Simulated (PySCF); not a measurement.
## A small calculation by hand: oscillator strength and radiative lifetime

Ga(H)2(F)(AsH3) (AsFGaH5), SMILES [AsH3].[F][GaH2] (of its parts, which are bonded in the computed structure), neutral, multiplicity 1.

Coordinates come from a B3LYP-D3(BJ)/def2-SVP optimisation. The structure was generated by enumeration; whether it is a known compound was not checked.

TDDFT-PBE/def2-SVPD (PySCF 2.14.0) puts the first singlet state with f over 0.02 at 6.20 eV (vertical), with the transition dipole (0.260, -0.799, 0.000) in atomic units.

**Question.** Find the oscillator strength, the wavelength and the radiative lifetime that this transition would have in vacuum if emission retraced absorption.

**Answer.** 
|μ|² = 0.7060 au, so |μ| = 2.14 D. ΔE = 6.20/27.211 = 0.2278 hartree. f = (2/3) ΔE |μ|² = 0.107 (the program prints 0.107).
λ = 1239.84/6.20 = 200 nm; ν = 50006 cm⁻¹.
Einstein's coefficient A = 0.6670 ν² f s⁻¹ (ν in cm⁻¹) = 1.8e8 s⁻¹, so τ = 1/A = 5.6 ns. This state is S4; the lower singlets have f = 0.000, 0.008, 0.000. The figure is the radiative limit of this one transition; relaxation, internal conversion, crossing to triplets and a medium change what is measured.
